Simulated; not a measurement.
Values are calculated unless marked as measured or tabulated.
All-electron atom: Db5+ in [Rn] 5f14.

Level of theory: non-relativistic Kohn-Sham, LB94 model potential, spin-polarised, spherical densities, point nucleus; relativity is left out, which matters for an element this heavy (a radial shooting solver on a logarithmic mesh with Libxc functionals).

Energy parts (eV):
| part | energy |
|---|---|
| kinetic | 957210.96 |
| electron-nucleus | -2264580.01 |
| Hartree | 366245.30 |
(The LB94 potential has no energy functional, so no total or exchange-correlation energy is given.)

Orbitals (lengths in bohr, moments of r in powers of bohr; <r^-3> diverges for s and p1/2; r(max) is where P^2 peaks):
orbital  occ.  eigenvalue (eV)  <r^-3>      <r^2>    r(max)
1s          2        -132512.4       -  0.0002761  0.009558
2s          2        -23673.12       -   0.004195   0.05150
2p          6        -23017.35   42670   0.003068   0.03978
3s          2        -6281.358       -    0.02476    0.1380
3p          6        -5948.247    9939    0.02243    0.1290
3d         10        -5323.130    1837    0.01675   0.09987
4s          2        -1746.846       -     0.1063    0.2963
4p          6        -1585.018    2725     0.1052    0.2919
4d         10        -1280.795   472.0     0.1010    0.2780
4f         14        -853.4953   130.9    0.08801    0.2294
5s          2        -438.2338       -     0.4207    0.5881
5p          6        -370.4280   724.5     0.4483    0.5999
5d         10        -248.6532   109.1     0.5233    0.6271
6s          2        -112.7682       -      1.975     1.229
5f         14         -99.1573   19.98     0.8229    0.6990
6p          6         -92.1342   126.7      2.366     1.324

The highest occupied level is 6p at -92.134 eV. For comparison, the ionisation energy in NIST's Atomic Spectra Database is 86 eV (theoretical). In exact Kohn-Sham theory the highest level is minus the ionisation energy, but local and semilocal functionals leave it too shallow, through self-interaction and a potential that decays too fast; potentials with the right tail come closer. Summed over all electrons, <r^2> = 41.90 bohr^2, which gives a Langevin (diamagnetic) susceptibility term of -33.2 x 10^-6 cm^3/mol. The electron density at the nucleus is 8.395e+05 e/bohr^3.

Run time: the run behind this took 0.35 s of wall time on one thread (processor not recorded).
